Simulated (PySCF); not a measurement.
These are ωB97X-D3(BJ)/def2-TZVP // PBE0-D3(BJ)/def2-SVP (PySCF) values and carry that method's errors. Isolated molecules, 0 K electronic values unless said otherwise. One relaxed conformer stands for a flexible species; it need not be the lowest. Delta-SCF ions had no search for a lower state. Excitations are Tamm–Dancoff values on a coarser integration grid. The basis has no diffuse functions, so Rydberg states are missing or too high.

Reference species (SMILES): `Bc1c2-c(cc1O)ccccc2` (neutral, multiplicity 1).

The LUMO is -0.37 eV. The vertical electron affinity (Delta-SCF) is 0.75 eV and the T1 excitation (TDA) is 2.39 eV. The vertical ionisation energy (Delta-SCF) is 7.76 eV.

Changed species: `Bc1cc2-c(ccc2)cc(c1)O`.

Q: Predict the effect on the LUMO, vertical electron affinity (Delta-SCF), T1 excitation (TDA) and vertical ionisation energy (Delta-SCF).

A: the LUMO falls by 0.42 eV, to -0.79 eV; the vertical electron affinity (Delta-SCF) rises by 0.39 eV, to 1.14 eV; the T1 excitation (TDA) decreases by 0.65 eV, to 1.74 eV; the vertical ionisation energy (Delta-SCF) decreases by 0.53 eV, to 7.23 eV.
